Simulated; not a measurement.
The numbers below are computed, except where a source is named.
W25+, configuration [Kr] 4d10 4f3.

Level of theory: scalar-relativistic Kohn-Sham, PBE, spin-polarised, spherical densities, finite nucleus; open shells are filled with parallel spins first (spin-orbit coupling, left out, can overturn this in heavy ions); Fermi nuclear charge, rms radius 5.3658 fm (a radial shooting solver on a logarithmic mesh with Libxc functionals).

Energy parts (eV):
| part | energy |
|---|---|
| total | -431733.51 |
| kinetic | 476318.37 |
| electron-nucleus | -1027152.26 |
| Hartree | 127031.75 |
| exchange-correlation | -7931.36 |

Orbitals (lengths in bohr, moments of r in powers of bohr):
orbital  occ.  eigenvalue (eV)  <1/r>
1s down     1        -70261.36  87.05
1s up       1        -70261.35  87.05
2s up       1        -12786.32  20.35
2s down     1        -12786.23  20.35
2p up       3        -11283.62  18.44
2p down     3        -11283.55  18.44
3s up       1        -3562.687  7.551
3s down     1        -3559.510  7.557
3p up       3        -3117.220  6.975
3p down     3        -3114.030  6.981
3d up       5        -2605.058  6.585
3d down     5        -2602.636  6.590
4s up       1        -1314.405  3.373
4s down     1        -1309.370  3.368
4p up       3        -1159.870  3.114
4p down     3        -1155.053  3.109
4d up       5        -966.8033  2.865
4d down     5        -962.0427  2.859
4f up       3        -757.3369  2.595
4f down     0        -752.0798  2.590
5s up       0        -656.4430  1.748
5s down     0        -654.0153  1.743
5p up       0        -595.6845  1.630
5p down     0        -593.4534  1.625

The highest occupied level is 4f up at -757.34 eV. Summed over all electrons, <r^2> = 5.741 bohr^2, which gives a Langevin (diamagnetic) susceptibility term of -4.55 x 10^-6 cm^3/mol. Spin moment in Bohr magnetons: 3. The density falls to 0.001 e/bohr^3 at r = 1.32 bohr. The spin density at the nucleus is -15.73 e/bohr^3 (1s 0.06, 2s -2.62, 3s -30.93, 4s 17.76). For comparison, the ionisation energy in NIST's Atomic Spectra Database is 784 eV (semi-empirical). In exact Kohn-Sham theory the highest level is minus the ionisation energy, but local and semilocal functionals leave it too shallow, through self-interaction and a potential that decays too fast; potentials with the right tail come closer.

The run behind this needed 0.19 s of wall time on one thread (processor not recorded).
